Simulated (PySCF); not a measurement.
HCu, charge -1, doublet, geometry from GFN2-xTB (such geometries of metal compounds can be far from the true shape) (the multiplicity is a formal guess); B3LYP/cc-pVDZ, IEF-PCM(water) (PySCF).

Starting point, a job that works:

Here is a job for PySCF.
```python
from pyscf import gto, scf, dft, solvent

mol = gto.Mole()
mol.atom = '''
    Cu   -0.000000   -0.000000   -0.052141
    H     0.000000    0.000000    1.512090
'''
mol.basis = 'cc-pvdz'
mol.charge = -1
mol.spin = 1
mol.verbose = 3
mol.build()

mf = dft.UKS(mol)
mf.xc = 'b3lyp'
mf = mf.PCM()
mf.with_solvent.method = 'IEF-PCM'
mf.with_solvent.eps = 78.3553
mf.kernel()
```

It converges to -1641.27439 Eh.

Edit:
```diff
 mf.with_solvent.method = 'IEF-PCM'
-mf.with_solvent.eps = 78.3553
+mf.with_solvent.eps = 'water'
 mf.kernel()
```

Problem. Predict the outcome of the edited job.

Solution. Eps was given the solvent's name. The run stops with an error: `TypeError: unsupported operand type(s) for -: 'str' and 'float'`.

Edit:
```diff
 mf.with_solvent.method = 'IEF-PCM'
-mf.with_solvent.eps = 78.3553
+mf.with_solvent.eps = 1.78
 mf.kernel()
```

Problem. What does the program do after this edit?

Solution. The optical dielectric constant of water was typed for the static one. The run ends without an error, but with the wrong result: -1641.22546 Eh against -1641.27439 Eh for the correct input (30.70 kcal/mol).

Edit:
```diff
 mf.xc = 'b3lyp'
-mf = mf.PCM()
-mf.with_solvent.method = 'IEF-PCM'
-mf.with_solvent.eps = 78.3553
+mf.PCM()
 mf.kernel()
```

Problem. What happens when this is run?

Solution. mf.PCM() returns a new object, which wasn't kept. The run ends without an error, but with the wrong result: -1641.19101 Eh against -1641.27439 Eh for the correct input (52.32 kcal/mol).
